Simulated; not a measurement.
Reactions of CH7BFNOSi, SMILES `C[Si](N)(F)BO`.

Program: an electronic-structure code. Geometries: PBE0-D4/def2-TZVP. ΔE: electronic, gas phase. CBS: MP2 limit from def2 TZ/QZ plus the TZ coupled-cluster correction, frozen cores. This one scheme is used for every species, atoms too. DFT in def2-TZVPP. B3LYP here is the variant with VWN-RPA as its local correlation; programs differ in this. No spin–orbit coupling; open shells (•) take unrestricted orbitals. Spin–orbit coupling would lower the free atoms: a little for B, C, F, O, Si. Each species was taken in one conformer, which may not be the lowest.

| reaction | CCSD/CBS(def2) (eV) | B3LYP-D4 (eV) |
| --- | --- | --- |
| `C[Si](N)(F)BO` → `BN[Si](C)(O)F` | -1.51 | -1.46 |
| `C[Si](N)(F)BO` → `C[SiH2]OB(N)F` | -1.80 | -1.83 |
| `C[Si](N)(F)BO` → `C[Si]N` + `OBF` | 1.41 | 1.31 |
| `C[Si](N)(F)BO` + CH₃OH → `CO[Si](C)(N)F` + `BO` | -1.58 | -1.56 |
| `C[Si](N)(F)BO` + HCl → `C[Si](N)(F)Cl` + `BO` | -1.49 | -1.46 |
| `C[Si](N)(F)BO` → B• + C• + F• + 7 H• + N• + O• + Si• | 51.50 | 52.21 |
| `C[Si](N)(F)BO` → `N[Si]F` + `CBO` | 1.03 | 0.95 |

(1) Give the CCSD(T)/CBS values in the same order. (Estimate.)

Largest T1 diagnostic: 0.014, for B•.

Results:

(1) Computed: -1.49, -1.77, 1.41, -1.56, -1.48, 52.20, 1.04 eV.

Wall times of runs on species here (2 to 14 atoms): PBE0-D4/def2-TZVPP single point (12 runs), 0.2 to 4.6 s each on 2 to 4 threads, plus one NVIDIA H100 GPU for 4 of the runs; PBE0-D4/def2-TZVP vibrational analysis (8 runs), 1.5 s to 3.4 min each on 2 to 4 threads. The processor was AMD EPYC 7R13 (where recorded). Some hosts and some GPUs were shared, and the program was a development build.
